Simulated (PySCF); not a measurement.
H5B3N3, charge -1, singlet, geometry from GFN2-xTB (a state made from the parent by changing its charge) (in this run its highest filled SCF level lies above zero, so its values depend strongly on the basis, on diffuse functions most of all); PBE/3-21G in PySCF.

PySCF was given this input:
```python
from pyscf import gto, scf, dft

mol = gto.Mole()
mol.atom = '''
    B    -0.90282042    1.08164098    0.28505070
    N    -1.49487242   -0.14062443    0.03058787
    B    -0.69616374   -1.23205932   -0.25233251
    N     0.76741479   -1.10795947   -0.28538343
    B     1.38682116    0.13045991   -0.02837694
    N     0.55835230    1.23267596    0.25825577
    H    -1.52290935    2.09006731    0.54150788
    H    -1.12727750   -2.33937354   -0.48728013
    H     1.33487180   -1.92061508   -0.49489597
    H     2.58747553    0.24340690   -0.05294456
    H     0.97239181    2.13766211    0.44768506
'''
mol.basis = '3-21g'
mol.charge = -1
mol.verbose = 4
mol.build()

mf = dft.RKS(mol)
mf.xc = 'pbe'
mf.kernel()
mf.analyze()
```

Question: What does PySCF print? Leave out banner, timings and long lists.

Answer: 
```
PySCF version 2.14.0

[INPUT] verbose = 4
[INPUT] num. atoms = 11
[INPUT] num. electrons = 42
[INPUT] charge = -1
[INPUT] spin (= nelec alpha-beta = 2S) = 0
[INPUT] symmetry False subgroup None
[INPUT] Mole.unit = angstrom
[INPUT] Symbol           X                Y                Z      unit          X                Y                Z       unit  Magmom
[INPUT]  1 B     -0.902820420000   1.081640980000   0.285050700000 AA   -1.706083333465   2.044005217306   0.538667754616 Bohr   0.0
[INPUT]  2 N     -1.494872420000  -0.140624430000   0.030587870000 AA   -2.824899464966  -0.265741659123   0.057802697034 Bohr   0.0
[INPUT]  3 B     -0.696163740000  -1.232059320000  -0.252332510000 AA   -1.315558806453  -2.328254684018  -0.476839336224 Bohr   0.0
[INPUT]  4 N      0.767414790000  -1.107959470000  -0.285383430000 AA    1.450203777041  -2.093739955418  -0.539296523189 Bohr   0.0
[INPUT]  5 B      1.386821160000   0.130459910000  -0.028376940000 AA    2.620712176152   0.246533500135  -0.053624644853 Bohr   0.0
[INPUT]  6 N      0.558352300000   1.232675960000   0.258255770000 AA    1.055132928021   2.329419964735   0.488032675389 Bohr   0.0
[INPUT]  7 H     -1.522909350000   2.090067310000   0.541507880000 AA   -2.877881584039   3.949654797806   1.023301587494 Bohr   0.0
[INPUT]  8 H     -1.127277500000  -2.339373540000  -0.487280130000 AA   -2.130245741384  -4.420775293654  -0.920825991642 Bohr   0.0
[INPUT]  9 H      1.334871800000  -1.920615080000  -0.494895970000 AA    2.522542113405  -3.629436491910  -0.935217843451 Bohr   0.0
[INPUT] 10 H      2.587475530000   0.243406900000  -0.052944560000 AA    4.889620105714   0.459972377829  -0.100050718186 Bohr   0.0
[INPUT] 11 H      0.972391810000   2.137662110000   0.447685060000 AA    1.837554206670   4.039595934760   0.846002153459 Bohr   0.0

nuclear repulsion = 188.810032769161
number of shells = 40
number of NR pGTOs = 105
number of NR cGTOs = 64
basis = 3-21g
ecp = {}

******** <class 'pyscf.dft.rks.RKS'> ********
method = RKS
initial guess = minao
damping factor = 0
level_shift factor = 0
DIIS = <class 'pyscf.scf.diis.CDIIS'>
diis_start_cycle = 1
diis_space = 8
diis_damp = 0
SCF conv_tol = 1e-09
SCF conv_tol_grad = None
SCF max_cycles = 50
direct_scf = True
direct_scf_tol = 1e-13
XC library pyscf.dft.libxc version 7.1.2
    S. Lehtola, C. Steigemann, M. J. T. Oliveira, and M. A. L. Marques,  SoftwareX 7, 1–5 (2018)
XC functionals = pbe
    J. P. Perdew, K. Burke, and M. Ernzerhof,  Phys. Rev. Lett. 77, 3865 (1996)
    J. P. Perdew, K. Burke, and M. Ernzerhof,  Phys. Rev. Lett. 78, 1396 (1997)
    J. P. Perdew, K. Burke, and M. Ernzerhof,  Phys. Rev. Lett. 77, 3865 (1996)
    J. P. Perdew, K. Burke, and M. Ernzerhof,  Phys. Rev. Lett. 78, 1396 (1997)
radial grids:
    Treutler-Ahlrichs [JCP 102, 346 (1995); DOI:10.1063/1.469408] (M4) radial grids

becke partition: Becke, JCP 88, 2547 (1988); DOI:10.1063/1.454033
pruning grids: <function nwchem_prune>
grids dens level: 3
symmetrized grids: False
atomic radii adjust function: <function treutler_atomic_radii_adjust>
small_rho_cutoff = 0
Set gradient conv threshold to 3.16228e-05
Initial guess from minao.
tot grids = 132888
init E= -240.763576691889
  HOMO = -0.305357028057301  LUMO = -0.0854339170144764  gap/eV = 5.98441
cycle= 1 E= -240.221632884403  delta_E= 0.542  |g|= 0.763  |ddm|= 3.31
  HOMO = 0.242632272583354  LUMO = 0.283023892551626  gap/eV = 1.09911
cycle= 2 E= -239.217147339067  delta_E=    1  |g|= 1.95  |ddm|= 5.37
  HOMO = 0.0375239498798496  LUMO = 0.218513997011737  gap/eV = 4.92499
cycle= 3 E= -240.341654168602  delta_E= -1.12  |g|= 0.407  |ddm|= 4.88
  HOMO = 0.0580135151649186  LUMO = 0.201565333961549  gap/eV = 3.90624
cycle= 4 E= -240.377254329285  delta_E= -0.0356  |g|= 0.183  |ddm|= 0.599
  HOMO = 0.0555632605779364  LUMO = 0.200748215602585  gap/eV = 3.95068
cycle= 5 E= -240.383969171958  delta_E= -0.00671  |g|= 0.0408  |ddm|= 0.149
  HOMO = 0.056191459552732  LUMO = 0.203459848394489  gap/eV = 4.00738
cycle= 6 E= -240.38446328094  delta_E= -0.000494  |g|= 0.00822  |ddm|= 0.0469
  HOMO = 0.0555314709198402  LUMO = 0.203566157113706  gap/eV = 4.02823
cycle= 7 E= -240.384484934153  delta_E= -2.17e-05  |g|= 0.00122  |ddm|= 0.0133
  HOMO = 0.0553644373557796  LUMO = 0.203370819149027  gap/eV = 4.02746
cycle= 8 E= -240.384485436142  delta_E= -5.02e-07  |g|= 0.000402  |ddm|= 0.00203
  HOMO = 0.055354491709978  LUMO = 0.203396416036608  gap/eV = 4.02843
cycle= 9 E= -240.384485480281  delta_E= -4.41e-08  |g|= 2.95e-05  |ddm|= 0.000435
  HOMO = 0.0553497875675375  LUMO = 0.203393210896841  gap/eV = 4.02847
cycle= 10 E= -240.384485480583  delta_E= -3.01e-10  |g|= 6.29e-06  |ddm|= 6.87e-05
  HOMO = 0.0553500048605553  LUMO = 0.203394101664704  gap/eV = 4.02849
Extra cycle  E= -240.384485480585  delta_E= -2.5e-12  |g|= 7.27e-06  |ddm|= 2.46e-05
converged SCF energy = -240.384485480585
**** SCF Summaries ****
Total Energy =                        -240.384485480585226
Nuclear Repulsion Energy =             188.810032769161410
One-electron Energy =                 -707.597359338479237
Two-electron Energy =                  278.402841088732600
Two-electron Coulomb Energy =          313.159602186757468
DFT Exchange-Correlation Energy =      -34.756761098024867
HOMO-LUMO gap [eV] =                     4.028485066119938
**** MO energy ****
MO #1   energy= -13.7151017240805  occ= 2
MO #2   energy= -13.7150574176341  occ= 2
MO #3   energy= -13.618427340141   occ= 2
MO #4   energy= -6.26433540214918  occ= 2
MO #5   energy= -6.2321911084789   occ= 2
MO #6   energy= -6.2319856022604   occ= 2
MO #7   energy= -0.605605072673299 occ= 2
MO #8   energy= -0.564871816248108 occ= 2
MO #9   energy= -0.484965752985473 occ= 2
MO #10  energy= -0.295852145551407 occ= 2
MO #11  energy= -0.252450319620475 occ= 2
MO #12  energy= -0.248457357322601 occ= 2
MO #13  energy= -0.197358649016356 occ= 2
MO #14  energy= -0.154715428305365 occ= 2
MO #15  energy= -0.141911917622886 occ= 2
MO #16  energy= -0.117220478286779 occ= 2
MO #17  energy= -0.0905282986411433 occ= 2
MO #18  energy= -0.0520303752926385 occ= 2
MO #19  energy= -0.0373776708757099 occ= 2
MO #20  energy= -0.00382718227602874 occ= 2
MO #21  energy= 0.0553500048605553 occ= 2
MO #22  energy= 0.203394101664704  occ= 0
MO #23  energy= 0.205644079580179  occ= 0
MO #24  energy= 0.261297911329668  occ= 0
MO #25  energy= 0.281994688342882  occ= 0
MO #26  energy= 0.313215850199752  occ= 0
MO #27  energy= 0.340852476807713  occ= 0
MO #28  energy= 0.370133886908739  occ= 0
MO #29  energy= 0.387096479663653  occ= 0
 ** Mulliken pop on meta-lowdin orthogonal AOs  **
 ** Mulliken pop  **
 ** Mulliken atomic charges  **
charge of    0B =     -0.06200
charge of    1N =     -0.39957
charge of    2B =     -0.06200
charge of    3N =     -0.28871
charge of    4B =     -0.04805
charge of    5N =     -0.28871
charge of    6H =     -0.07676
charge of    7H =     -0.07675
charge of    8H =      0.17793
charge of    9H =     -0.05330
charge of   10H =      0.17792

WARN: System has nonzero charge -1; the dipole moment is origin-dependent.
Location of origin: [0. 0. 0.]

Dipole moment(X, Y, Z, Debye):  4.54712,  0.42775, -0.09301
```
